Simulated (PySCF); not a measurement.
Cu(CO)I, CCuIO (singlet state).
Cartesian coordinates in Å at the PBE0-D3(BJ)/def2-SVP level; atoms count from 1:
```
atom  x, y, z in Å
Cu1   -0.011    0.009   -0.600
C2     0.000    0.000    1.230
O3     0.017   -0.014    2.359
I4    -0.006    0.005   -2.989
```

The closed-shell ground state was solved at several levels (PySCF, density fitting, gas phase). Atoms past krypton carry effective core potentials; spin–orbit coupling is left out.

```json
{"level": "PBE/pcSseg-1 (pcSseg-2 on Cu, def2-TZVP on I)", "basis functions": "157", "total energy (Eh)": "-2051.3146", "HOMO (eV)": "-6.02", "LUMO (eV)": "-3.44", "gap (eV)": "2.58", "dipole (D)": "3.69"}
{"level": "wB97X-D/def2-SVPD", "basis functions": "112", "total energy (Eh)": "-2051.4011", "HOMO (eV)": "-8.62", "LUMO (eV)": "-1.00", "gap (eV)": "7.62", "dipole (D)": "5.06"}
{"level": "PBE0/pcSseg-1 (pcSseg-2 on Cu, def2-TZVP on I)", "basis functions": "157", "total energy (Eh)": "-2051.3144", "HOMO (eV)": "-6.92", "LUMO (eV)": "-2.61", "gap (eV)": "4.31", "dipole (D)": "4.68"}
```

(1) Estimate the row for B3LYP/pcSseg-1 (pcSseg-2 on Cu, def2-TZVP on I), a basis of 157 functions; the other rows only guide the guess.

(2) Over all these levels, which gives the widest orbital gap and which the narrowest?

(3) In the pcSseg-1 (pcSseg-2 on Cu, def2-TZVP on I) basis, how does the gap go with the fixed share of exact exchange?

(4) How far do the dipole and the HOMO energy spread over the levels?

Results:

(1) Total energy -2051.8243 Eh, HOMO -6.71 eV, LUMO -2.84 eV, gap 3.87 eV, dipole 4.47 D.

(2) wB97X-D/def2-SVPD (range-separated hybrid) has the widest, 7.62 eV, and PBE/pcSseg-1 (pcSseg-2 on Cu, def2-TZVP on I) (GGA) the narrowest, 2.58 eV. Functional and basis both differ between the two, so the spread mixes both effects.

(3) PBE (0 %) 2.58 eV; B3LYP (20 %) 3.87 eV; PBE0 (25 %) 4.31 eV. Each rise in the share widens the gap here.

(4) The dipole runs from 3.69 to 5.06 D (mean 4.47 D) and the HOMO from -8.62 to -6.02 eV.

Note: wB97X-D ran without an empirical dispersion term, which enters the total energy and its gradient alone.

Time and hardware: 4 timed runs behind this (inputs of 4 atoms) took 12 to 24 s of wall time each, on one thread (processor not recorded). For example: TDDFT wB97X-D/def2-SVPD, 24 s.
